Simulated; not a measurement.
Basis-set extrapolation for CH6FNOSi (`CO[SiH](N)F`) (PBE0-D4/def2-TZVP geometry, frozen core). Multiplicity 1, RHF reference.

|  | def2-TZVPP | def2-QZVPP |
| --- | --- | --- |
| HF | -559.331062 | -559.354323 |
| MP2 correlation | -0.992386 | -1.072839 |
| CCSD(T) correlation | -1.058264 | not run |

Energies in hartree. Use E(X) = E(∞) + A·exp(−7.88·√X) for Hartree–Fock and E(X) = E(∞) + B·X^(−2.97) for correlation, with X = 3 and 4, and add CCSD(T) minus MP2 of the smaller set to the MP2 limit.

Q: What is the CCSD(T) energy at the basis-set limit?

A: HF limit: -559.354323 + (-0.023261) × 0.13774 = -559.35753. MP2 limit: -1.072839 + (-0.080453) × 0.74074 = -1.13243. Higher-order term: -1.058264 − (-0.992386) = -0.06588. Total: -560.55584 hartree, 4.53 eV below CCSD(T)/def2-TZVPP.

Wall-clock times of runs on this molecule (11 atoms): PBE0-D4/def2-TZVPP single point, 1.5 s; PBE0-D4/def2-TZVP vibrational analysis, 87 s. They ran on 4 threads (processor not recorded). The program was a development build.
